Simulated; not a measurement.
The numbers below are computed, except where a source is named.
Question: The actinium ion Ac2+, 87 electrons, occupied as [Rn] 7s1 (the NIST ground configuration). Level of theory: Dirac Kohn-Sham, PBE, spin-unpolarised, spherical densities, point nucleus (a radial shooting solver on a logarithmic mesh with Libxc functionals). Some entries of the table are withheld. Estimate them.

orbital,occ.,eigenvalue (hartree),<r> (bohr)
1s1/2,2,-3928.696,0.01432
2s1/2,2,-724.8840,0.05941
2p1/2,2,-698.0718,0.04832
2p3/2,4,-578.5839,0.05815
3s1/2,2,-181.1058,0.1545
3p1/2,2,-168.9708,0.1455
3p3/2,4,-141.6852,0.1632
3d3/2,4,-122.3064,0.1410
3d5/2,6,-116.6807,0.1463
4s1/2,2,-45.37974,0.3374
4p1/2,2,-39.97703,0.3365
4p3/2,4,-32.98776,0.3724
4d3/2,4,-24.33496,0.3710
4d5/2,6,-23.04003,0.3819
4f5/2,6,(1),0.3761
4f7/2,8,(2),0.3817
5s1/2,2,(3),0.7147
5p1/2,2,-8.10111,0.7480
5p3/2,4,-6.53373,0.8280
5d3/2,4,-3.58169,0.9447
5d5/2,6,-3.35482,0.9742
6s1/2,2,-1.99541,1.596
6p1/2,2,-1.42881,(4)
6p3/2,4,-1.17481,(5)
7s1/2,1,-0.53802,3.708

Answer: 
(1) 4f5/2 eigenvalue (hartree): -11.70254
(2) 4f7/2 eigenvalue (hartree): -11.37641
(3) 5s1/2 eigenvalue (hartree): -10.13140
(4) 6p1/2 <r> (bohr): 1.790
(5) 6p3/2 <r> (bohr): 2.008

The run behind this needed 0.27 s of wall time on one thread (processor not recorded).
